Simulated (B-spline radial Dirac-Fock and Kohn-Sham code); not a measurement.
## Form factor and incoherent scattering function of Ds⁴¹⁺

System: Ds⁴¹⁺, configuration [Xe] 4f14 5d1 (predicted ground configuration).

Input of the calculation (task.json; shells as n, l, electrons):

```json
{"items": [{
  "Z": 110,
  "q": 41,
  "cfg": [[1, 0, 2], [2, 0, 2], [2, 1, 6], [3, 0, 2], [3, 1, 6], [3, 2, 10], [4, 0, 2], [4, 1, 6], [4, 2, 10], [4, 3, 14], [5, 0, 2], [5, 1, 6], [5, 2, 1]],
  "A": 282,
  "rrms": 6.0522,
  "do": ["scatter"],
  "s": [0.0, 0.05, 0.1, 0.15, 0.2, 0.25, 0.3, 0.35, 0.4, 0.45, 0.5, 0.6, 0.7, 0.8, 0.9, 1.0, 1.1, 1.2, 1.4, 1.6, 1.8, 2.0, 2.5, 3.0, 3.5, 4.0, 5.0, 6.0],
  "pz": [0, 0.1, 0.2, 0.3, 0.4, 0.5, 0.6, 0.8, 1.0, 1.2, 1.4, 1.6, 1.8, 2.0, 2.5, 3.0, 4.0, 5.0, 7.0, 10.0, 15.0, 20.0, 30.0, 40.0, 60.0, 100.0],
  "hv_scatter": [1000, 2000, 8047.8, 17479.3, 30000, 50000, 200000, 500000]
}]}
```

Launch: `python xray_run.py task.json out`

The computed values come from a radial B-spline solver: Dirac-Fock densities. f₀ is the Fourier transform of the spherical electron density, S the Waller-Hartree incoherent function, and s = sin θ/λ.

```tsv
s (Å⁻¹)	f₀	S
0	69.000	0.000
0.05	68.906	0.079
0.1	68.626	0.315
0.15	68.164	0.700
0.2	67.527	1.222
0.25	66.725	1.867
0.3	65.768	2.616
0.35	64.670	3.452
0.4	63.446	4.357
0.45	62.112	5.313
0.5	60.684	6.305
0.6	57.615	8.349
0.7	54.371	10.417
0.8	51.069	12.470
0.9	47.810	14.487
1	44.670	16.454
1.1	41.699	18.357
1.2	38.929	20.177
1.4	34.025	23.514
1.6	29.917	26.432
1.8	26.488	29.011
2	23.620	31.364
2.5	18.380	36.668
3	15.203	41.388
3.5	13.230	45.494
4	11.754	48.851
5	9.176	53.596
6	7.133	56.782
```

f₀ starts at the number of electrons, 69, and has fallen to half at s ≈ 1.38 Å⁻¹. The sum of ⟨r²⟩ over the electrons is 5.096 bohr².
